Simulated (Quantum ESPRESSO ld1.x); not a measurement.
The numbers below are computed, except where a source is named.
Problem. Md, configuration [Rn] 5f13 7s2 (the NIST ground configuration). Level of theory: scalar-relativistic Kohn-Sham, LDA (Slater exchange, Perdew-Wang correlation), spin-polarised, spherical densities, point nucleus; open shells are filled with parallel spins first (ld1.x of Quantum ESPRESSO 7.5). Some entries of the table are withheld. Estimate them.

orbital  occ.  eigenvalue (hartree)  <1/r> (bohr^-1)  <r^2> (bohr^2)
1s down     1              -5386.93            148.0       0.0001978
1s up       1              -5386.93            148.0       0.0001978
2s up       1              -1045.18            34.88        0.002920
2s down     1              -1045.18            34.88        0.002920
2p up       3              -833.836            27.26        0.002776
2p down     3              -833.835            27.26        0.002776
3s up       1              -271.382            12.69         0.01878
3s down     1              -271.377            12.69         0.01878
3p up       3              -214.036            10.60         0.02107
3p down     3              -214.031            10.60         0.02107
3d up       5              -171.833            9.711         0.01771
3d down     5              -171.828            9.711         0.01771
4s up       1              -72.6463            5.562         0.08503
4s down     1              -72.6424            5.561         0.08503
4p up       3              -54.0213            4.737          0.1025
4p down     3              -54.0177            4.737          0.1025
4d up       5              -37.9520            4.271          0.1107
4d down     5              -37.9480            4.271          0.1107
4f up       7              -21.7923            3.932          0.1041
4f down     7              -21.7867            3.932          0.1041
5s up       1              -16.7500            2.584          0.3442
5s down     1              -16.7342            2.585          0.3440
5p up       3              -10.7454            2.180          0.4483
5p down     3              -10.7261            2.181          0.4481
5d up       5              -5.21086            1.831          0.6044
5d down     5              -5.18933            1.831          0.6042
6s up       1              -2.29886              (1)           1.680
6s down     1              -2.28100              (2)           1.685
6p up       3              -0.94315              (3)             (4)
6p down     3              -0.93099              (5)             (6)
5f up       7              -0.21364            1.245           1.489
5f down     6              -0.19392            1.241           1.515
7s up       1              -0.15876           0.3333           16.00
7s down     1              -0.15732           0.3318           16.13

Solution. 
(1) 6s up <1/r> (bohr^-1): 1.087
(2) 6s down <1/r> (bohr^-1): 1.085
(3) 6p up <1/r> (bohr^-1): 0.8161
(4) 6p up <r^2> (bohr^2): 2.851
(5) 6p down <1/r> (bohr^-1): 0.8134
(6) 6p down <r^2> (bohr^2): 2.870

Cost: the run behind this took 1 s (wall time) on one thread (processor not recorded).
